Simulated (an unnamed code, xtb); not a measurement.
Species: ZnBr₂, net charge 0, singlet state. SMILES: [Br][Zn][Br]

Atoms: Zn1, Br2, Br3. Bonds: Zn1-Br2, Zn1-Br3.

Optimised bond lengths (Å) and angles (degrees) at several levels: GFN1-xTB with xtb; GFN2-xTB with xtb; B3LYP-D3(BJ)/def2-TZVP with the unnamed code.

```
coordinate   GFN1-xTB  GFN2-xTB  B3LYP-D3(BJ)/def2-TZVP
-----------  --------  --------  ----------------------
Zn1-Br2         2.266         …                   2.241
Br2-Zn1-Br3     180.0     179.4                   180.0
```

ZnBr₂ is linear. The GFN2-xTB run began from a slightly bent geometry and the bend is very soft at that level, so its 179.4° is what the optimiser left over, not a real bend.

What belongs in the gap?


- Zn1-Br2, GFN2-xTB: 2.281
